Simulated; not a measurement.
Reaction (formal exchange of groups at the Si–O bond): `[OH][Ga]([SH])[O][SiH3]` + `C[SiH](O)F` → `O[SiH](F)C[SiH3]` + `[OH][Ga]([OH])[SH]`

Gas-phase electronic energies from the program, PBE0-D4/def2-TZVP geometries. CCSD(T)/CBS is the MP2 limit (def2-TZVPP, def2-QZVPP) plus CCSD(T) − MP2 in def2-TZVPP, frozen cores. Functionals use def2-TZVPP. For Ga outer-core shells are correlated without core-valence functions, which leaves a few kJ/mol of doubt a bond. Scalar relativity is left out up to krypton. One conformer a species, not always the lowest.

```csv
species,PBE0-D4 energy (Eh)
`[OH][Ga]([SH])[O][SiH3]`,-2765.55490
`C[SiH](O)F`,-505.56821
`O[SiH](F)C[SiH3]`,-796.15018
`[OH][Ga]([OH])[SH]`,-2474.93881
```

(1) Work out ΔE.

Largest T1 diagnostic among the species: 0.014.

Results:

(1) ΔE = (-796.15018) + (-2474.93881) − (-2765.55490) − (-505.56821) = 0.03412 Eh = +0.93 eV. CCSD(T)/CBS gives +1.01 eV.

In def2-TZVPP, CCSD(T) changes the Hartree–Fock value by −0.23 eV (the triples alone add −0.03 eV) and MP2 changes it by −0.22 eV. From PBE to PBE0 (25 % exact exchange), in def2-TZVPP and without D4, ΔE moves by +0.05 eV.

Wall times of runs on species here: CCSD(T)/def2-TZVPP single point (4 runs), 9 s to 4.8 min each. They ran on 2 to 4 threads of AMD EPYC 7R13 or Arm Neoverse V1 (where recorded), plus one NVIDIA H100 GPU for one of the runs. Some shared hosts and GPUs; development build.
